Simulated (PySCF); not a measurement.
AlF2H3O, neutral, multiplicity 1. Atoms are numbered in the order given.

```xyz
7

Al    -0.4603    -0.3613     0.0000
H     -2.0092    -0.5971     0.0000
F      0.4106    -0.6060     1.4199
F      0.4106    -0.6060    -1.4199
O     -0.0517     1.5886     0.0000
H      0.5077     1.7464     0.7808
H      0.5077     1.7464    -0.7808
```
Charge 0, spin multiplicity 1.

The structure is a stationary point at B3LYP-D3(BJ)/def2-SVP.

Method: PBE/def2-TZVPD run with PySCF.

Mulliken values depend strongly on the basis, most of all with diffuse functions as here. Atomic charges (e):

| atom | IAO | Mulliken |
|---|---|---|
| Al1 | 1.20 | 0.41 |
| H2 | -0.24 | -0.07 |
| F3 | -0.59 | -0.34 |
| F4 | -0.59 | -0.34 |
| O5 | -0.59 | -0.38 |
| H6 | 0.40 | 0.36 |
| H7 | 0.40 | 0.36 |
